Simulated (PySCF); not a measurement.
Molecule: SMILES [Br][Ti]([Br])([Br])[Br], Br4Ti.

Molfile (atoms numbered from 1):
```
Br4Ti
     RDKit          3D

  5  4  0  0  0  0  0  0  0  0999 V2000
    1.8662   -1.3021    0.3297 Br  0  0  0  0  0  0  0  0  0  0  0  0
   -0.0025   -0.0031   -0.0188 Ti  0  0  0  0  0  4  0  0  0  0  0  0
   -1.4622   -1.0700   -1.4560 Br  0  0  0  0  0  0  0  0  0  0  0  0
   -1.0706    0.3584    1.9888 Br  0  0  0  0  0  0  0  0  0  0  0  0
    0.6863    2.0225   -0.8780 Br  0  0  0  0  0  0  0  0  0  0  0  0
  1  2  1  0
  2  3  1  0
  2  4  1  0
  2  5  1  0
M  END
```

Geometry PBE0-D3(BJ)/def2-SVP throughout; GIAO in PySCF, gas phase, one conformer, non-relativistic; equivalent atoms averaged; functional PBE0.

(1) How do the absolute shieldings σ depend on the basis set? (ppm; last column core-seconds on shared hosts with different chips, so compare them loosely)

(2) Which nucleus moves most, in ppm?

(3) Taking the largest basis, pcSseg-2 (325 functions), as the yardstick, rank the others by their worst heavy-atom deviation.

## Answers

(1) 
```tsv
basis set	functions	Br1/Br3/Br4/Br5	Ti2	core-s
STO-3G	90	2612.1	824.1	12
pcSseg-0	127	458.4	-1390.6	17
6-31G	135	795.3	-1227.7	26
cc-pVDZ	151	822.0	-1318.7	34
def2-SVP	159	687.8	-1326.8	29
6-31G*	162	844.4	-1188.1	35
aug-cc-pVDZ	203	847.3	-1304.5	47
pcSseg-1	209	604.5	-1435.8	73
def2-TZVP	237	829.0	-1348.9	63
cc-pVTZ	240	864.6	-1340.3	63
pcSseg-2	325	746.4	-1401.0	95
```

(2) Ti2 (Ti bonded to 4 Br): from -1435.8 ppm with pcSseg-1 to 824.1 ppm with STO-3G. The smallest spread is 2153.7 ppm, at Br1/Br3/Br4/Br5.

(3) def2-SVP 74.2 ppm (159 functions), cc-pVDZ 82.3 ppm (151 functions), def2-TZVP 82.6 ppm (237 functions), aug-cc-pVDZ 100.9 ppm (203 functions), cc-pVTZ 118.3 ppm (240 functions), pcSseg-1 141.9 ppm (209 functions), 6-31G 173.3 ppm (135 functions), 6-31G* 212.9 ppm (162 functions), pcSseg-0 287.9 ppm (127 functions), STO-3G 2225.1 ppm (90 functions).

Relativistic effects, spin–orbit coupling among them, are left out; they matter for Br and for the light atoms bonded to it.

A small basis that lands close on one nucleus may do so by chance; judge by the trend and by all nuclei.

Hardware used for the timed runs behind this: one thread of Arm Neoverse V2 (where recorded). Some machines were shared with other jobs.
